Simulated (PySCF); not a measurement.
## What settings do to a single point of GdF3(H2O)

The sound run of GdF3(H2O) (singlet in the valence; each metal's 4f electrons, 7 of them, lie in its core potential, out of spins and levels) uses PySCF 2.14.0, RKS r2SCAN, Gd lcecp-1-SVP with ECP53, F def2-SVP, O def2-SVP, H def2-SVP; non-relativistic Hamiltonian with scalar-relativistic core potentials where named; density fitting; no spin-orbit coupling, grid (50, 194), threshold 1e-8 Eh and 55 cycles, at the relaxed geometry:

```xyz
7

Gd    0.0855   -0.0810    0.0810
F     1.1091    1.3495    1.1474
F    -1.3095   -1.1467    1.1467
F     1.1091   -1.1474   -1.3495
O    -1.3158    1.3382   -1.3382
H    -1.6631    2.2152   -1.1204
H    -1.6631    1.1204   -2.2152
```

There Gd1 has a Mulliken charge of 1.18 e and the dipole about the centre of mass is 6.92 D. Each run below changes one thing and starts from free metal ions and neutral atoms unless it says otherwise; with 55 cycles, smearing, a level shift and second-order steps follow where DIIS fails, and their cycles count. Energy shifts count from the sound run. On f atoms grids over 110 angular points are at least (60, 302).

| change | outcome | cycles | energy shift (eV) | largest force component (eV/Å) | charge on Gd1 (e) | dipole about the centre of mass (D) |
| --- | --- | --- | --- | --- | --- | --- |
| threshold 1e-05 | converged | 6 | 0.0000 | 0.01 | 1.18 | 6.92 |
| all coordinates × 1.05 | converged | 9 | 0.46 | 1.93 | 1.24 | 7.22 |
| start from a density of up to 30 smeared cycles (not counted) | converged | 7 | 0.0000 | 0.01 | 1.18 | 6.92 |
| charge changed by +5, spin kept, limit 76 cycles | refused | – | – | – | – | – |

(1) How does the run with this change end: grid (15, 26)?

Unsound on purpose, so not properties of the compound: grid (15, 26).

Forces carry noise of the integration grid, about 0.01 to 0.03 eV/Å.

No frequency check is given that shows the relaxed geometry to be a minimum. An lcecp potential fixes the number of 4f electrons, so in runs with it no electron can move into or out of that shell.

Results:

(1) outcome converged, cycles 9, energy shift (eV) -4.62, largest force component (eV/Å) 9.15, charge on Gd1 (e) 1.16, dipole about the centre of mass (D) 6.86.

Run times: 6 of the runs behind this (PySCF; inputs of 7 atoms) took 5.6 to 85 s of wall time each (median 12 s), on 2 threads of Intel Xeon Platinum 8259CL (Skylake/Cascade Lake). The hosts were shared, so the times are rough.
